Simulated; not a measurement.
`C#COC(C)O` + `[OH][SbH2]` → `C#C[O][SbH2]` + `CC(O)O`  (substitution at a C–O bond)

Calculated with an electronic-structure code (gas phase, PBE0-D4/def2-TZVP geometries, no zero-point term in ΔE). CCSD(T)/CBS adds triple-zeta CCSD(T) − MP2 to the extrapolated MP2 energy (def2 sets, frozen cores). DFT in def2-TZVPP. B3LYP here is the variant with VWN-RPA as its local correlation; programs differ in this. Elements past krypton have def2 core potentials. For Sb outer-core shells are correlated without core-valence functions, which leaves a few kJ/mol of doubt a bond. One conformer a species, not always the lowest.

(1) Is it downhill or uphill in electronic energy at CCSD(T)/CBS, and by how much? (Best estimate.)

(2) What do these levels give: LDA (SPW92), revPBE-D4, B3LYP-D4, BHLYP-D4, CAM-B3LYP-D4, BLYP, r2SCANh, CAM-B3LYP, LC-ωPBE, CCSD/def2-TZVPP, CCSD(T)/def2-TZVPP, SCS-MP2/def2-QZVPP? (An estimate is asked.)

(3) What do rigid-rotor, harmonic-oscillator terms from PBE0-D4/def2-TZVP frequencies (298.15 K, 1 bar) make of the CCSD(T)/CBS value? (Best estimate.)

Largest T1 diagnostic among the species: 0.015.

Answers

(1) The calculation gave: Downhill: ΔE = -18.2 kJ/mol.

(2) The calculation gave: LDA (SPW92) -20.2, revPBE-D4 -20.8, B3LYP-D4 -22.1, BHLYP-D4 -23.4, CAM-B3LYP-D4 -20.8, BLYP -20.6, r2SCANh -19.8, CAM-B3LYP -20.4, LC-ωPBE -19.9, CCSD/def2-TZVPP -20.3, CCSD(T)/def2-TZVPP -19.5, SCS-MP2/def2-QZVPP -18.9 kJ/mol.

(3) The calculation gave: ΔZPE = +1.8 kJ/mol, ΔH = -17.0 kJ/mol, ΔS = -2 J/(mol·K), ΔG = -16.5 kJ/mol.

Leaving LDA and LC-ωPBE aside and taking each functional with its dispersion term where it has one, the values, not all of them listed here, spread over 4.3 kJ/mol, from BHLYP-D4 to r2SCAN-D4. At CCSD(T), def2-SVP lies −9.4 kJ/mol from the extrapolated value and def2-TZVPP −1.2 kJ/mol.

Wall-clock times of runs on species here (5 to 12 atoms): revPBE-D4/def2-TZVPP single point (4 runs), 1 to 9.5 s each; PBE-D4/def2-TZVPP single point (4 runs), 1.2 to 2.8 s each; CAM-B3LYP-D4/def2-TZVPP single point (4 runs), 1.4 to 16 s each; CCSD(T)/def2-SVP single point (4 runs), 0.9 to 23 s each; PBE0-D4/def2-TZVP relaxation (4 runs), 8.5 to 37 s each; PBE0-D4/def2-TZVP vibrational analysis (4 runs), 27 s to 6.3 min each. They ran on 2 to 4 threads of AMD EPYC 9B14 or Arm Neoverse V1 (where recorded). Some hosts were shared with other jobs. The program was a development build.
